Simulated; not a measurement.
Q: These are the eigenvalues of the occupied orbitals of an atom or ion with whole-number occupations (hartree). All-electron calculation, Dirac Kohn-Sham, PBE, spin-unpolarised, spherical densities, finite nucleus; Fermi nuclear charge, rms radius of each element as measured or else 0.836 A^(1/3) + 0.57 fm. Program: a radial shooting solver on a logarithmic mesh with Libxc functionals.

1s1/2: -4597.500
2s1/2: -870.0676
2p1/2: -841.0122
2p3/2: -675.8583
3s1/2: -222.6201
3p1/2: -209.1393
3p3/2: -170.7668
3d3/2: -149.2566
3d5/2: -141.6119
4s1/2: -58.48895
4p1/2: -52.30451
4p3/2: -42.13820
4d3/2: -32.25906
4d5/2: -30.40864
4f5/2: -17.40666
4f7/2: -16.91116
5s1/2: -13.89920
5p1/2: -11.43079
5p3/2: -8.93153
5d3/2: -5.29829
5d5/2: -4.92529
6s1/2: -2.82723
6p1/2: -2.09633
6p3/2: -1.68006
5f5/2: -1.09043

Which element is it, and in what charge state? The configuration may be excited. Open shells, if any, fill j = l - 1/2 first.

A: Z = 95, americium, charge +3: Am3+ in [Rn] 5f6. The list shows which subshells hold electrons but not how many an open one holds; the 1s level, -4597.5 hartree, gives Z - s = 95.9 by -(Z - s)^2/2, which with screening and relativity narrows Z to a few neighbours, and the depths of the outer levels then fix element, charge and occupations together.

Run time: the run behind this took 0.2 s on one thread (processor not recorded).
